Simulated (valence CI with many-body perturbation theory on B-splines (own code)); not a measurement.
**Valence orbitals of Rn LXIV**

Calculated by configuration interaction combined with many-body perturbation theory (CI+MBPT): five valence electrons over a frozen Dirac-Fock core [Ar], a basis of 7 s, 7 p, 8 d, 6 f, 4 g, 1 h functions for each j, with the one-electron correlation potential Σ1 (screened to all orders), the two-electron term Σ2, the three-electron term Σ3, Breit, model QED; selected single and double excitations, second order for the rest, scaled by the run's own slope (own B-spline code, finite nucleus).

The last digits are not significant, and no measured levels were compared; by estimate large intervals hold to a few tenths of a per cent, small ones and those within an open d or f shell to about a per cent. Excitations out of the core, of the other parity, are not computed and may begin above about 306 eV (a cautious bound); beyond it only levels of the ground parity were kept, without lifetimes. Only levels of the ground parity were solved; by the run's estimate the other parity begins above the list, which can be wrong where configurations are misplaced.

These are the spectroscopic orbitals of the CI (the correlating ones are not listed), shaped by the core and the other valence electrons. h is the expectation value of the core's Dirac-Fock operator, without the valence repulsion; Σ1 is computed up to l = 3 at one energy for each symmetry, that of its lowest orbital but kept below the first core excitation, so for empty shells it is not the orbital's own correlation shift; Breit and QED include the response of the core.

| Orbital | h (hartree) | Σ1 (cm⁻¹) | Breit (cm⁻¹) | QED (cm⁻¹) | ⟨r⟩ (bohr) |
| --- | --- | --- | --- | --- | --- |
| 4s1/2 | -174.84 | -8796 | 28681 | 22678 | 0.3022 |
| 5s1/2 | -107.52 | -3387 | 13818 | 11216 | 0.4915 |
| 6s1/2 | -72.755 | -1702 | 7538 | 6274 | 0.7288 |
| 4p1/2 | -170.8 | -11364 | 45657 | 2220 | 0.2956 |
| 5p1/2 | -105.51 | -4135 | 22468 | 1128 | 0.4874 |
| 6p1/2 | -71.616 | -2043 | 12329 | 640 | 0.7272 |
| 4p3/2 | -160.59 | -10009 | 24267 | 3685 | 0.3161 |
| 5p3/2 | -100.51 | -3887 | 12214 | 1885 | 0.5128 |
| 6p3/2 | -68.804 | -1966 | 7695 | 1075 | 0.7577 |
| 3d3/2 | -286.55 | -22472 | 56655 | -3420 | 0.1380 |
| 4d3/2 | -155.3 | -11537 | 21643 | -930 | 0.2956 |
| 5d3/2 | -97.934 | -4482 | 10587 | -409 | 0.4980 |
| 3d5/2 | -280.71 | -19228 | 30676 | -382 | 0.1424 |
| 4d5/2 | -153.04 | -10642 | 11730 | 159 | 0.3009 |
| 5d5/2 | -96.795 | -4059 | 5712 | 125 | 0.5046 |
| 4f5/2 | -148.34 | -28938 | 3893 | -831 | 0.2655 |
| 5f5/2 | -94.614 | -11240 | 1712 | -391 | 0.4730 |
| 4f7/2 | -147.47 | -21106 | 681 | -327 | 0.2680 |
| 5f7/2 | -94.151 | -8235 | 425 | -135 | 0.4759 |
| 5g7/2 | -92.847 |  | 360 | -127 | 0.4237 |
| 5g9/2 | -92.618 |  | -18.8 | 1.8 | 0.4253 |

Among the shells of the start configuration 3d5, Σ1 is largest in size for 3d3/2, where it is 0.036 % of h.

Lowest root of each symmetry, sizes in configuration state functions:

| J | Parity | Roots | Reference | Variational | Second order | Change by selected CI (cm⁻¹) | Change by second order (cm⁻¹) |
| --- | --- | --- | --- | --- | --- | --- | --- |
| 1/2 | even | 4 | 74 | 17724 | 1815 | -24267 | -2 |
| 3/2 | even | 7 | 127 | 25722 | 74881 | -22217 | -38 |
| 5/2 | even | 10 | 152 | 27039 | 145673 | -22543 | -121 |
| 7/2 | even | 7 | 137 | 24718 | 22890 | -21315 | -234 |
| 9/2 | even | 5 | 107 | 25068 | 18955 | -22172 | -190 |
| 11/2 | even | 3 | 67 | 25072 | 11182 | -20988 | -43 |
| 13/2 | even | 1 | 35 | 19672 | 6526 | -19769 | -8 |

Time and hardware: the run behind this took 44 s on one thread of Intel Xeon at 2.3 GHz. The host was shared with other jobs.
